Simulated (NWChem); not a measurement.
System: C₂H₄O₃Si; SMILES O=CC1O[SiH2]O1

```xyz
10

O      0.0284     2.7421     0.0000
C      0.4185     1.6004     0.0000
C     -0.5158     0.3932     0.0000
O     -0.2089    -0.4690    -1.1119
Si     0.2012    -1.6764     0.0000
O     -0.2089    -0.4690     1.1119
H      1.4980     1.3326     0.0000
H     -1.5648     0.7066     0.0000
H     -0.6751    -2.8732     0.0000
H      1.6253    -2.0913     0.0000
```
Atoms are numbered in this order, from 1.

Results from NWChem. Medium grid unless said otherwise, to which SCAN and Minnesota functionals are sensitive. The geometry was optimised at B3LYP/6-31G* (spherical d).

For level PBE/def2-SVP:

```yaml
highest occupied level (eV): -5.92
orbital gap (eV): 3.24
dipole (D): 2.84
```

How do the values read with level M06-2X/def2-SVP instead?


- highest occupied level (eV): -9.11
- orbital gap (eV): 8.61
- dipole (D): 3.13
